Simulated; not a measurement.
W(C6H5iPr)(CO)3 (C12H12O3W). Total charge 0; singlet. Geometry PBE-D4/def2-SVP; atoms count from 1.

```xyz
28

C    -0.5152   -0.1774   -0.4627
C    -0.1851   -1.3727   -1.3435
C    -1.3410   -1.6079   -2.3352
C     1.1615   -1.2647   -2.0657
C    -1.3982   -0.3627    0.6650
C    -1.7589    0.7348    1.4911
C    -1.3026    2.0613    1.1842
C    -0.4333    2.2467    0.0769
C    -0.0671    1.1419   -0.7660
C     2.3030    1.6723    1.4781
C     1.6952   -1.0109    1.5120
C     0.6805    0.6543    3.4571
O     3.2841    2.3091    1.4367
O     2.2954   -2.0164    1.4702
O     0.6733    0.6724    4.6272
W     0.5997    0.6443    1.4691
H    -0.1342   -2.2506   -0.6628
H    -1.1599   -2.5221   -2.9357
H    -1.4379   -0.7527   -3.0360
H    -2.3120   -1.7280   -1.8138
H     1.1555   -0.4637   -2.8340
H     1.3875   -2.2135   -2.5913
H     1.9869   -1.0602   -1.3559
H    -1.7532   -1.3737    0.9101
H    -2.3989    0.5678    2.3689
H    -1.5835    2.9087    1.8232
H    -0.0420    3.2489   -0.1478
H     0.6003    1.3147   -1.6198
```

In the def2 sets W takes a core potential; there is no spin–orbit coupling. Single mean-field runs in def2-TZVP are fitted with def2-universal-jkfit. Another isomer (singlet) lies 0.36 eV lower at PBE0-D4/def2-TZVP; other spin states weren't run for this one.

(1) Estimate the Mulliken populations from the PBE0/def2-TZVP orbitals of the program.

(2) And the Mayer bond orders between heavy atoms (over 0.3)?

Results:

(1) 
```
atom  charge (e)  d electrons
  C1        0.11            –
  C2       -0.12            –
  C3       -0.37            –
  C4       -0.40            –
  C5       -0.14            –
  C6       -0.14            –
  C7       -0.11            –
  C8       -0.15            –
  C9       -0.15            –
 C10        0.01            –
 C11       -0.01            –
 C12        0.02            –
 O13       -0.17            –
 O14       -0.17            –
 O15       -0.17            –
 W16        0.34         4.69
 H17        0.10            –
 H18        0.14            –
 H19        0.12            –
 H20        0.13            –
 H21        0.11            –
 H22        0.14            –
 H23        0.17            –
 H24        0.14            –
 H25        0.14            –
 H26        0.14            –
 H27        0.14            –
 H28        0.14            –
```
Mulliken values depend strongly on the basis.

(2) C1–W16 0.35 (2.38 Å); C5–W16 0.34 (2.38 Å); C6–W16 0.42 (2.36 Å); C7–W16 0.36 (2.39 Å); C8–W16 0.41 (2.36 Å); C9–W16 0.37 (2.38 Å); C10–W16 1.17 (1.99 Å); C11–W16 1.19 (1.99 Å); C12–W16 1.17 (1.99 Å); C1–C2 0.97 (1.52 Å); C1–C5 1.14 (1.44 Å); C1–C9 1.21 (1.43 Å); C2–C3 0.99 (1.54 Å); C2–C4 1.00 (1.53 Å); C5–C6 1.29 (1.42 Å); C6–C7 1.16 (1.44 Å); C7–C8 1.27 (1.42 Å); C8–C9 1.19 (1.44 Å); C10–O13 2.18 (1.17 Å); C11–O14 2.17 (1.17 Å); C12–O15 2.19 (1.17 Å).
